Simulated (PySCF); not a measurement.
**Distorted geometries of Pt(HCN)2**

Pt(HCN)2 (singlet). PySCF 2.14.0, RKS PBE0, Pt def2-SVP with ECP60, N def2-SVP, C def2-SVP, H def2-SVP; non-relativistic Hamiltonian with scalar-relativistic core potentials where named; density fitting; no spin-orbit coupling. Relaxed geometry:

```xyz
7

Pt    0.0000    0.0000    0.0000
N     0.0000    0.0000    1.9040
C     0.0000    0.0000    3.0615
H     0.0000    0.0000    4.1389
N     0.0000    0.0000   -1.9040
C     0.0000    0.0000   -3.0615
H     0.0000    0.0000   -4.1389
```

Problem. Order these distorted geometries by energy above the relaxed one, lowest first.
A.
```xyz
7

Pt    0.2309    0.0446    0.2037
N    -0.2343   -0.0784    1.8629
C    -0.0710   -0.1678    3.1054
H     0.0371    0.0449    4.0253
N    -0.1355    0.0631   -1.8580
C     0.0336    0.0609   -2.9394
H     0.1392    0.0326   -4.3999
```
B.
```xyz
7

Pt    0.0199    0.0067    0.0323
N    -0.0010    0.0081    1.8717
C    -0.0050    0.0039    3.0728
H     0.0432    0.0191    4.1368
N    -0.0163   -0.0127   -1.9059
C    -0.0307    0.0117   -3.0794
H    -0.0100   -0.0367   -4.1284
```
C.
```xyz
7

Pt    0.0329    0.0868   -0.0229
N    -0.1668   -0.0589    1.9987
C     0.1502    0.0077    3.0549
H     0.0599   -0.0341    4.1462
N    -0.2445    0.0720   -1.8729
C     0.1821   -0.1013   -3.1933
H    -0.0138    0.0278   -4.1107
```

Solution. B (0.19 eV), C (3.39 eV), A (4.00 eV).

Problem. Which forces (eV/Å) act in the one that lies 3.39 eV up?

Solution. 
```
Pt   -1.82  -0.54   0.20
N    -0.41   0.19  -9.06
C     0.80   0.01   8.78
H     0.54   0.14  -0.51
N     5.03  -1.43 -11.34
C    -2.36   0.61  19.81
H    -1.77   1.01  -7.88
```
Forces carry noise of the integration grid, about 0.01 to 0.03 eV/Å.

Run times: 4 timed runs behind this (inputs of 7 atoms) needed 2.7 to 18 s of wall time each, on 2 threads of Arm Neoverse V2. The hosts were shared with other jobs, which can slow a run.
